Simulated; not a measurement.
Species: Lv I. Configuration: [Rn] 5f14 6d10 7s2 7p3.5 7d0.5 (fractional occupations, a model configuration). Calculated with a radial shooting solver on a logarithmic mesh with Libxc functionals: Dirac Kohn-Sham, HCTH/407, spin-unpolarised, spherical densities, point nucleus; open shells fill j = l - 1/2 first.

Unscreened Slater integrals over Kohn-Sham orbitals (eV). Large and small components are both included.

integral,value
"F0(7d3/2,7d3/2)",2.3205
"F2(7d3/2,7d3/2)",1.1179
"F0(7d3/2,7p3/2)",3.1154
"F2(7d3/2,7p3/2)",0.78226
"G1(7d3/2,7p3/2)",0.58821
"G3(7d3/2,7p3/2)",0.34737
"F0(7d3/2,7p1/2)",3.1641
"G1(7d3/2,7p1/2)",0.16585
"F0(7d3/2,7s1/2)",3.1745
"G2(7d3/2,7s1/2)",0.052814
"F0(7p3/2,7p3/2)",7.3527
"F2(7p3/2,7p3/2)",3.8923
"F0(7p3/2,7p1/2)",8.4917
"G2(7p3/2,7p1/2)",3.5113
"F0(7p3/2,7s1/2)",8.8548
"G1(7p3/2,7s1/2)",3.3190
"F0(7p1/2,7p1/2)",10.626
"F0(7p1/2,7s1/2)",11.473
"G1(7p1/2,7s1/2)",7.6611
"F0(7s1/2,7s1/2)",12.614

The run behind this took 0.48 s of wall time on one thread (processor not recorded).
